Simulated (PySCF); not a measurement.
## Excitation energy of Bk by level of theory

Bk [Rn] 5f9 7s2 (high-spin determinant) → Bk [Rn] 5f9 7s1 7p1 (high-spin determinant), as a difference of total energies. Calculation: PySCF 2.14, in cc-pVDZ-X2C; scalar relativity by spin-free X2C-1e. Correlated levels: valence: [Xe] 4f14 5d10 frozen; valence and next inner shell: [Kr] 4d10 4f14 frozen. The calculations carry no spin-orbit coupling.

| method | excitation energy (eV) |
| --- | --- |
| UHF | 1.443 |
| LDA | 2.586 |
| PBE | 2.367 |
| PBE0 | 2.227 |
| r2SCAN | 2.055 |
| MP2 (valence) | 2.469 |
| SCS-MP2 (valence) | 2.511 |
| MP2 (valence and next inner shell) | 2.510 |
| SCS-MP2 (valence and next inner shell) | 2.531 |

Q: How much does correlation contribute at MP2 (valence and next inner shell)?

A: 2.510 − (1.443) = 1.067 eV, measured against UHF.

A first-order spin-orbit estimate (lowest level to lowest level, LS coupling) adds 0.161 eV.

The basis was made for the ground configuration and has no added diffuse functions, so the excitation energy can come out too high.

One determinant can mix LS terms or lose the atom's symmetry, so its energy needn't be that of a pure term.
